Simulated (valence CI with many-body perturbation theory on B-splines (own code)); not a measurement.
## Level structure of Bh42+

Computed by relativistic CI+MBPT: five valence electrons over a frozen Dirac-Fock core [Kr] 4d10 4f14, a basis of 9 s, 9 p, 8 d, 6 f, 3 g, 1 h functions for each j, with the one-electron correlation potential Σ1 (screened to all orders), the two-electron term Σ2, the three-electron term Σ3, Breit, model QED; selected single and double excitations, second order for the rest, scaled by the run's own slope (own B-spline code, finite nucleus).

The last digits are not significant, and no measured levels were compared; by estimate large intervals hold to a few tenths of a per cent, small ones and those within an open d or f shell to about a per cent. The list stops below the first excitations out of the core. The start configuration was taken from a lighter ion of the sequence.

Levels 1 to 9 of 9, with energies above the lowest level, (5s^2 5p1/2^2 5p3/2) J=3/2. "Leading %" is the weight of the configuration and term that name the level; weights of strongly mixed levels are sums over their largest components and can fall short, so below about 35 % the name and the second component can differ from the true leading terms, or belong to a minority configuration. In the jj column 3d3/2^4 stands for four electrons in 3d with j = 3/2. Lifetimes count E1, E2, E3, M1 and M2 decay at the calculated energies, and are blank where another channel may lead or the interval is too uncertain; long ones can be off by a factor of two.

```json
{"No.": "1", "Configuration": "5s2 5p3", "Term": "2P°", "J": "3/2", "E (eV)": "0.00", "Leading %": "49", "Second component": "27 % 5s2 5p3 2D°", "Lifetime": "", "Leading jj": "5s^2 5p1/2^2 5p3/2 (100 %)"}
{"No.": "2", "Configuration": "5s2 5p2 5d", "Term": "2D", "J": "3/2", "E (eV)": "153.02", "Leading %": "42", "Second component": "33 % 5s2 5p2 5d 4F", "Lifetime": "21.3 ps", "Leading jj": "5s^2 5p1/2^2 5d3/2 (100 %)"}
{"No.": "3", "Configuration": "5s2 5p3", "Term": "4S°", "J": "3/2", "E (eV)": "190.40", "Leading %": "55", "Second component": "44 % 5s2 5p3 2D°", "Lifetime": "15.6 ns", "Leading jj": "5s^2 5p1/2 5p3/2^2 (100 %)"}
{"No.": "4", "Configuration": "5s2 5p2 5d", "Term": "2D", "J": "5/2", "E (eV)": "192.41", "Leading %": "35", "Second component": "19 % 5s2 5p2 5d 4D", "Lifetime": "1.63 ps", "Leading jj": "5s^2 5p1/2^2 5d5/2 (99 %)"}
{"No.": "5", "Configuration": "5s2 5p3", "Term": "2D°", "J": "5/2", "E (eV)": "194.54", "Leading %": "100", "Second component": "", "Lifetime": "32.3 ns", "Leading jj": "5s^2 5p1/2 5p3/2^2 (100 %)"}
{"No.": "6", "Configuration": "5s2 5p3", "Term": "2P°", "J": "1/2", "E (eV)": "200.19", "Leading %": "99", "Second component": "", "Lifetime": "20.6 ns", "Leading jj": "5s^2 5p1/2 5p3/2^2 (99 %)"}
{"No.": "7", "Configuration": "5s 5p4", "Term": "4P", "J": "5/2", "E (eV)": "291.49", "Leading %": "68", "Second component": "30 % 5s 5p4 2D", "Lifetime": "1.91 ps", "Leading jj": "5s 5p1/2^2 5p3/2^2 (97 %)"}
{"No.": "8", "Configuration": "5s 5p4", "Term": "2S", "J": "1/2", "E (eV)": "303.67", "Leading %": "62", "Second component": "25 % 5s 5p4 4P", "Lifetime": "829 fs", "Leading jj": "5s 5p1/2^2 5p3/2^2 (96 %)"}
{"No.": "9", "Configuration": "5s 5p4", "Term": "2P", "J": "3/2", "E (eV)": "304.58", "Leading %": "48", "Second component": "33 % 5s 5p4 2D", "Lifetime": "407 fs", "Leading jj": "5s 5p1/2^2 5p3/2^2 (94 %)"}
```

The ionisation energy to 5s2 5p2 3P_0 of the next ion comes out as 1645.5 eV. All 9 levels together are meant to be complete up to 323.93 eV.

The calculation behind this needed 1.7 min (wall time) on one thread of Arm Neoverse V1. The host was shared, so the time is rough.
